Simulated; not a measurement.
Program: an electronic-structure code. Geometries: PBE0-D4/def2-TZVP. ΔE: electronic, gas phase. CBS: MP2 limit from def2 TZ/QZ plus the TZ coupled-cluster correction, frozen cores. Elements past krypton have def2 core potentials. For Sn outer-core shells are correlated without core-valence functions, which leaves a few kJ/mol of doubt a bond. Each species was taken in one conformer, which may not be the lowest.

Reaction (redistribution): `C[O][Sn][F]` + `C[S][SnH]([F])[Cl]` → `C[S][Sn][F]` + `C[O][SnH]([F])[Cl]`

```json
{"species": "`C[O][Sn][F]`", "CCSD(T)/CBS(def2) energy (Eh)": "-428.91146"}
{"species": "`C[S][SnH]([F])[Cl]`", "CCSD(T)/CBS(def2) energy (Eh)": "-1211.93328"}
{"species": "`C[S][Sn][F]`", "CCSD(T)/CBS(def2) energy (Eh)": "-751.53065"}
{"species": "`C[O][SnH]([F])[Cl]`", "CCSD(T)/CBS(def2) energy (Eh)": "-889.30712"}
```

Question: Work out ΔE.

Answer: ΔE = (-751.53065) + (-889.30712) − (-428.91146) − (-1211.93328) = 0.00697 Eh = +18.3 kJ/mol.

Largest T1 diagnostic among the species: 0.017.

Leaving LDA and LC-ωPBE aside and taking each functional with its dispersion term where it has one, the values, not all of them listed here, spread over 4.4 kJ/mol, from r2SCAN-D4 to ωB97X-V. At CCSD(T), def2-SVP lies −4.3 kJ/mol from the extrapolated value and def2-TZVPP −1.9 kJ/mol.

Wall-clock times of runs on species here (7 to 9 atoms): LC-wPBE/def2-TZVPP single point, 2.6 s on 2 threads; CCSD(T)/def2-TZVPP single point (4 runs), 3.8 s to 4 min each on 2 to 4 threads, plus one NVIDIA H100 GPU for one of the runs. The processor was AMD EPYC 7R13 (where recorded). Some hosts and some GPUs were shared with other jobs. The program was a development build.
